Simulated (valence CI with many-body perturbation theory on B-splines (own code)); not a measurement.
## E1 line list for Ra⁶⁺

Computed by valence CI with perturbative core correlation (CI+MBPT): four valence electrons over a frozen Dirac-Fock core [Xe] 4f14 5d10, radial functions for each j: 11 s, 11 p, 10 d, 8 f, 5 g, 2 h, with the one-electron correlation potential Σ1 (screened to all orders), the two-electron term Σ2, the three-electron term Σ3, Breit, model QED; selected single and double excitations, second order for the rest, scaled by the run's own slope (own B-spline code, finite nucleus).

Against measured spectra of neutral and singly charged lanthanides and actinides this method errs by a few hundred cm⁻¹ within a configuration and by up to about 5,000 between configurations. No measured spectrum was set against this ion. As an estimate, levels hold to about 250 cm⁻¹ or 0.2 % of their energy and the worst to 1 %, as in measured heavy ions of charge 2 to 7; those with d or f electrons hold less well. The list stops below the first excitations out of the core.

Lines 251 to 300 of 474 in falling wavelength, among levels below 45.668 eV, chosen from the strongest by gf and those to the six lowest levels. Wavelengths and rates use the calculated energies, so an error of 500 cm⁻¹ moves a line at 1158 Å by 0.58 % and its rate by three times that or more. Electric multipoles are in the length gauge, E1 and E2 with the static RPA response of the core. Weak lines are less certain than strong ones. Lines between different terms over intervals too small for the method are left out, as are lines whose strength nearly cancels. The highest levels of a list are the least certain.

Levels are named by their leading jj configuration (3d3/2^4 stands for four electrons in 3d with j = 3/2), which in mixed levels can hold well under half, so a name can repeat and another be missing. Letters in brackets count levels of one name in rising energy.

```tsv
λ vac (Å)	Upper	Lower	A (s⁻¹)	S (a.u.) with core polarisation	S without
1158	(5f7/2 6s^2 6p3/2) J=3	(6s 6p1/2^2 6p3/2) J=2	1.28e+06	6.90e-03	8.94e-03
1143	(5f5/2 6s 6p1/2 6p3/2) J=2	(5f7/2 6s^2 6p3/2) J=2	3.28e+04	1.21e-04	2.02e-04
1142	(6s^2 6p1/2 7p3/2) J=1	(6s 6p1/2 6p3/2^2) J=2 [b]	2.16e+08	4.77e-01	4.70e-01
1142	(6s^2 6p3/2 7s) J=2	(5f5/2 6s^2 6p3/2) J=3	3.30e+02	1.21e-06	5.18e-06
1137	(6s^2 6p3/2 6d5/2) J=2	(5f5/2 6s^2 6p1/2) J=2	1.08e+06	3.91e-03	3.65e-03
1136	(6s 6p1/2^2 6d3/2) J=1	(6s 6p1/2 6p3/2^2) J=1 [b]	1.56e+05	3.39e-04	6.00e-05
1131	(6s^2 6p1/2 7p3/2) J=2	(6s 6p1/2 6p3/2^2) J=2 [b]	4.49e+07	1.60e-01	1.55e-01
1118	(5f5/2 6s^2 6p3/2) J=1	(6s 6p1/2^2 6p3/2) J=2	1.98e+03	4.09e-06	4.75e-06
1118	(5f5/2 6s 6p1/2 6p3/2) J=1	(5f7/2 6s^2 6p3/2) J=2	5.00e+03	1.03e-05	1.97e-05
1114	(6s^2 6p1/2 7p1/2) J=0	(6s^2 6p1/2 6d3/2) J=1	1.72e+09	1.17e+00	1.17e+00
1114	(5f5/2 6s 6p1/2 6p3/2) J=3	(5f5/2 6s^2 6p3/2) J=4	8.49e+04	4.06e-04	9.73e-04
1111	(6s^2 6p3/2 6d5/2) J=2	(5f7/2 6s^2 6p1/2) J=3	1.68e+05	5.68e-04	6.27e-04
1111	(6s 6p1/2^2 6d3/2) J=2	(6s 6p1/2 6p3/2^2) J=1 [b]	1.12e+06	3.80e-03	5.07e-03
1104	(5f5/2 6s 6p1/2 6p3/2) J=4	(5f5/2 6s^2 6p3/2) J=4	2.16e+05	1.29e-03	2.06e-03
1092	(6s^2 6p3/2 6d5/2) J=4	(5f7/2 6s^2 6p1/2) J=4	8.31e+04	4.80e-04	5.21e-04
1090	(6s 6p1/2^2 6d3/2) J=1	(6s 6p1/2 6p3/2^2) J=2 [b]	4.48e+06	8.58e-03	1.56e-02
1084	(6s^2 6p1/2 7p3/2) J=1	(6s 6p1/2 6p3/2^2) J=1 [a]	1.09e+06	2.05e-03	1.53e-03
1074	(6s^2 6p1/2 7p3/2) J=2	(6s 6p1/2 6p3/2^2) J=1 [a]	4.33e+07	1.32e-01	1.36e-01
1070	(5f7/2 6s 6p1/2 6p3/2) J=5	(5f5/2 6s^2 6p3/2) J=4	7.93e+04	5.27e-04	5.97e-04
1066	(6s 6p1/2^2 6d3/2) J=2	(6s 6p1/2 6p3/2^2) J=2 [b]	2.73e+06	8.18e-03	1.16e-02
1066	(6s^2 6p3/2 6d5/2) J=4	(5f7/2 6s^2 6p1/2) J=3	4.11e+04	2.21e-04	7.04e-04
1065	(6s^2 6p3/2 6d3/2) J=2	(5f5/2 6s^2 6p1/2) J=2	2.52e+04	7.50e-05	5.31e-04
1053	(6s^2 6p3/2 6d3/2) J=3	(5f7/2 6s^2 6p1/2) J=4	2.42e+06	9.74e-03	7.99e-03
1050	(6s^2 6p3/2 6d3/2) J=3	(5f5/2 6s^2 6p1/2) J=2	4.14e+06	1.66e-02	2.51e-02
1046	(6s^2 6p3/2 6d3/2) J=1	(5f5/2 6s^2 6p1/2) J=2	6.93e+05	1.17e-03	8.54e-04
1043	(6s^2 6p3/2 6d3/2) J=2	(5f7/2 6s^2 6p1/2) J=3	1.77e+05	4.94e-04	4.36e-04
1036	(6s 6p1/2^2 6d3/2) J=1	(6s 6p1/2 6p3/2^2) J=1 [a]	1.40e+06	2.31e-03	4.01e-03
1030	(6s^2 6p3/2 6d5/2) J=2	(5f5/2 6s^2 6p1/2) J=3	6.52e+04	1.76e-04	1.85e-04
1029	(6s^2 6p3/2 6d3/2) J=3	(5f7/2 6s^2 6p1/2) J=3	2.12e+04	7.98e-05	6.36e-05
1026	(5f5/2 6s 6p1/2 6p3/2) J=2	(5f5/2 6s^2 6p3/2) J=1	2.34e+07	6.22e-02	9.74e-02
1017	(5f5/2 6s 6p1/2 6p3/2) J=3	(5f7/2 6s^2 6p3/2) J=3	2.73e+04	9.94e-05	7.26e-05
1016	(6s 6p1/2^2 6d3/2) J=2	(6s 6p1/2 6p3/2^2) J=1 [a]	3.77e+06	9.74e-03	1.57e-02
1015	(5f5/2 6s 6p1/2 6p3/2) J=3	(5f5/2 6s^2 6p3/2) J=2	3.07e+07	1.11e-01	1.74e-01
1009	(5f5/2 6s 6p1/2 6p3/2) J=4	(5f7/2 6s^2 6p3/2) J=3	9.67e+06	4.41e-02	7.00e-02
1006	(5f7/2 6s^2 6p3/2) J=2	(6s 6p1/2^2 6p3/2) J=2	4.52e+03	1.14e-05	5.16e-06
1006	(5f5/2 6s 6p1/2 6p3/2) J=1	(5f5/2 6s^2 6p3/2) J=1	3.00e+07	4.51e-02	6.97e-02
1002	(6s^2 6p1/2 7p3/2) J=1	(6s 6p1/2 6p3/2^2) J=0	3.69e+07	5.50e-02	5.85e-02
997.3	(6s^2 6p1/2 7p3/2) J=1	(6s^2 6p1/2 6d5/2) J=2	1.80e+09	2.64e+00	2.60e+00
995.7	(6s^2 6p1/2 7p1/2) J=1	(6s^2 6p1/2 6d3/2) J=2	2.53e+09	3.70e+00	3.67e+00
994.1	(5f5/2 6s 6p1/2 6p3/2) J=2	(5f7/2 6s^2 6p3/2) J=3	1.45e+07	3.51e-02	4.94e-02
992.2	(5f5/2 6s 6p1/2 6p3/2) J=2	(5f5/2 6s^2 6p3/2) J=2	2.32e+06	5.60e-03	9.39e-03
991.8	(6s^2 6p1/2 7p3/2) J=2	(6s^2 6p1/2 6d5/2) J=3	1.59e+09	3.83e+00	3.73e+00
990.9	(6s^2 6p3/2 6d5/2) J=4	(5f5/2 6s^2 6p1/2) J=3	5.90e+03	2.55e-05	4.80e-05
989.5	(5f5/2 6s 6p1/2 6p3/2) J=4	(5f7/2 6s^2 6p3/2) J=5	1.03e+07	4.45e-02	6.27e-02
989.0	(6s^2 6p1/2 7p3/2) J=2	(6s^2 6p1/2 6d5/2) J=2	9.10e+07	2.17e-01	2.21e-01
976.3	(5f5/2 6s 6p1/2 6p3/2) J=3	(5f7/2 6s^2 6p3/2) J=4	2.26e+07	7.27e-02	1.01e-01
973.4	(5f5/2 6s 6p1/2 6p3/2) J=1	(5f5/2 6s^2 6p3/2) J=2	5.10e+07	6.96e-02	1.02e-01
970.6	(6s^2 6p3/2 6d3/2) J=2	(5f5/2 6s^2 6p1/2) J=3	1.27e+05	2.86e-04	1.39e-03
968.8	(5f5/2 6s 6p1/2 6p3/2) J=4	(5f7/2 6s^2 6p3/2) J=4	4.98e+06	2.01e-02	3.11e-02
961.8	(5f7/2 6s 6p1/2 6p3/2) J=5	(5f7/2 6s^2 6p3/2) J=5	3.34e+07	1.61e-01	2.49e-01
```

Run time: the calculation behind this needed 4.3 min (wall time) on one thread of Intel Xeon at 2.3 GHz. The host was shared, so the time is rough.
